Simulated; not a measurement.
Sm4+, configuration [Xe] 4f4. Method: scalar-relativistic Kohn-Sham, LDA (Slater exchange, Perdew-Wang correlation), spin-unpolarised, spherical densities, point nucleus; computed with a radial shooting solver on a logarithmic mesh with Libxc functionals.

Radial electron density D(r) = 4 pi r^2 rho(r):

```
   r/bohr * D(r) (the largest magnitude, 109, reaches the edge; | marks zero)
 0.001071 | *
 0.001406 |  *
  0.00186 |    *
 0.002442 |       *
  0.00323 |          *
  0.00424 |               *
  0.00561 |                     *
 0.007364 |                            *
 0.009744 |                                   *
  0.01279 |                                       *
  0.01692 |                                         *
  0.02221 |                                      *
  0.02939 |                                    *
  0.03858 |                                      *
  0.05104 |                                               *
    0.067 |                                                      *
  0.08864 |                                                  *
   0.1164 |                                         *
    0.154 |                                           *
   0.2021 |                                               *
   0.2674 |                                   *
   0.3509 |                   *
   0.4643 |                    *
   0.6095 |                    *
   0.8064 |           *
    1.059 |      *
    1.401 |    *
    1.838 | *
    2.432 |*
    3.193 *
    4.224 *
```

D(r) has 4 maxima, at r = 0.0157, 0.0703, 0.196, 0.536 bohr, and minima at 0.0303, 0.129, 0.389 bohr, inside which lie 1.95, 11.16, 29.16 electrons.

Time and hardware: the run behind this took 0.13 s of wall time on one thread (processor not recorded).
